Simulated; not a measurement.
Sg III, 104 electrons, occupied as [Hg] 5f14 6p(up 3, down 3) 6d3 7s1. All-electron calculation, scalar-relativistic Kohn-Sham, LDA (Slater exchange, Perdew-Wang correlation), spin-polarised, spherical densities, point nucleus; open shells are filled with parallel spins first (spin-orbit coupling, left out, can overturn this in heavy ions). Program: a radial shooting solver on a logarithmic mesh with Libxc functionals.

Normalised radial functions P(r) = r R(r), r in bohr:

```
   r/bohr * 7s up, o 6d up, + 7s down (the largest magnitude, 0.717, reaches the edge; | marks zero, & curves that meet)
0.0007543                             o&
 0.001209                             o &
 0.001923                             o &
 0.003059                             o &
 0.004865                             o &
 0.007799                             o&
   0.0124                             &
  0.01973                          &  |o
  0.03163                          &  |  o
   0.0503                             &    o
     0.08                             |    &o
   0.1272                             &
    0.204                    o *+     |
   0.3244                            o|    &
   0.5159                             |   &        o
   0.8271               &           o |
    1.315    o                        | &
    2.092  o                          |                         +*
    3.327                o            |                   &
    5.335                           o |   *+
    8.484                             &
```

7s up: eigenvalue -23.039 eV, 6 radial nodes at r = 0.0115, 0.0495, 0.128, 0.278, 0.571, 1.27 bohr, <r> = 2.62 bohr, 90 % of the charge inside 3.73 bohr. 6d up: eigenvalue -21.313 eV, 3 radial nodes at r = 0.128, 0.330, 0.801 bohr, <r> = 2.05 bohr, 90 % of the charge inside 3.08 bohr. 7s down (empty): eigenvalue -20.692 eV, 6 radial nodes at r = 0.0115, 0.0495, 0.128, 0.278, 0.571, 1.27 bohr, <r> = 2.68 bohr, 90 % of the charge inside 3.84 bohr.

The run behind this took 0.53 s of wall time on one thread (processor not recorded).
